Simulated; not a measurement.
`C=CC[O][AlH2]` → `C=C[O][AlH2]` + `[CH2]` (triplet)  (formal loss of a carbene)

Isolated molecules relaxed with PBE0-D4/def2-TZVP; ΔE leaves out vibrations. CCSD(T)/CBS is the MP2 limit (def2-TZVPP, def2-QZVPP) plus CCSD(T) − MP2 in def2-TZVPP, frozen cores. This one scheme is used for every species. Triplets are unrestricted, without spin–orbit coupling. One conformer a species, not always the lowest.

```
          species  HF/CBS(def2) energy (Eh)
  `C=CC[O][AlH2]`                -434.57320
   `C=C[O][AlH2]`                -395.52880
`[CH2]` (triplet)                 -38.94079
```

(1) Work out ΔE.

Largest T1 diagnostic among the species: 0.013.

Answers

(1) ΔE = (-395.52880) + (-38.94079) − (-434.57320) = 0.10361 Eh = +272.0 kJ/mol. CCSD(T)/CBS gives +418.1 kJ/mol.

In def2-TZVPP, CCSD(T) changes the Hartree–Fock value by +135.0 kJ/mol (the triples alone add +10.7 kJ/mol) and MP2 changes it by +146.0 kJ/mol. From PBE to PBE0 (25 % exact exchange), in def2-TZVPP and without D4, ΔE moves by −6.5 kJ/mol.

Wall-clock times of runs on species here (3 to 12 atoms): PBE0-D4/def2-TZVPP single point (3 runs), 0.5 to 3.2 s each; CCSD(T)/def2-TZVPP single point (3 runs), 1 s to 2.1 min each. They ran on 2 to 4 threads of various AMD EPYC and Arm Neoverse processors. The hosts were shared, and the program was a development build.
